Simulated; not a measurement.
Species: U90+. Configuration: [He]. All-electron calculation, Dirac Kohn-Sham, PBE, spin-unpolarised, spherical densities, finite nucleus; Fermi nuclear charge, rms radius 5.8571 fm. Program: a radial shooting solver on a logarithmic mesh with Libxc functionals.

Unscreened Slater integrals over Kohn-Sham orbitals (hartree). Large and small components are both included. Empty in this configuration: 2s1/2.

F0(1s1/2,1s1/2): 70.658
F0(1s1/2,2s1/2): 24.753
G0(1s1/2,2s1/2): 3.3849
F0(2s1/2,2s1/2): 16.827

Cost: the run behind this needed 0.03 s of wall time on one thread (processor not recorded).
